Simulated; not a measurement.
PBE against PBE0 for [H5O6Si2]+, multiplicity 1. Each level is taken at its own relaxed geometries (where no basis is named, def2-SVP; DFT functionals carry a dispersion term only where D3 is named).

The structure compared is the lowest at PBE0 among those that both levels reach and that pass the checks made (modes over 15 cm⁻¹, clear bonding, no singlet with degenerate open orbitals and, where defined, T1 under 0.022 for singlets or 0.03 for open shells and <S²> within 0.1 of the pure value). Its geometry at PBE0:

```xyz
13

O      0.5407    -1.7986     2.7262
Si     0.5821    -1.1766     1.2748
O      1.5541    -1.8802     0.2387
O     -0.2676     0.0920     0.8558
Si    -0.5354     0.8234    -0.6774
O     -0.4340     2.4263    -0.5416
O     -1.9829     0.3617    -1.2172
O      0.6742     0.0442    -1.5034
H     -0.0046    -1.4999     3.4666
H      1.5354    -1.4320    -0.6381
H      0.3514     2.9258    -0.2993
H     -2.7373     0.9613    -1.2225
H      0.7238     0.1524    -2.4625
```
Charge +1, spin multiplicity 1.

At PBE another end (O[Si]1(O)O[Si](O)(O)[OH+]1; Cs) lies 16.6 kcal/mol lower; it is left out because the other level gives no like end that passes the checks.

| quantity | PBE | PBE0 | PBE − PBE0 |
|---|---|---|---|
| mean O–H bond (Å) | 0.981 | 0.969 | +0.013 |
| shortest O–Si bond (Å) | 1.600 | 1.580 | +0.021 |
| longest O–Si bond (Å) | 1.741 | 1.720 | +0.021 |
| highest mode (cm⁻¹) | 3778 | 3943 | -166 |
| harmonic zero-point energy (kcal/mol) | 47.87 | 49.77 | -1.90 |

The ab initio and DFT runs are restricted. PBE started from a stationary point reached with GFN2-xTB; PBE0 started from a stationary point reached with GFN2-xTB. Only some starts were tried; other isomers or loose complexes may lie lower. Modes are matched by rank, not by symmetry. 

PBE0 is itself an approximate functional, so these are differences between two approximations. Differences are taken before rounding.
Bonds are judged by distance (1.2 times the sum of covalent radii, 1.32 for bridging hydrogen, 1.5 where pieces are held stiffly; atoms across a flat four-ring of two O, N, S or halogen bridges, and doubly bridged s-block atoms, are not joined).
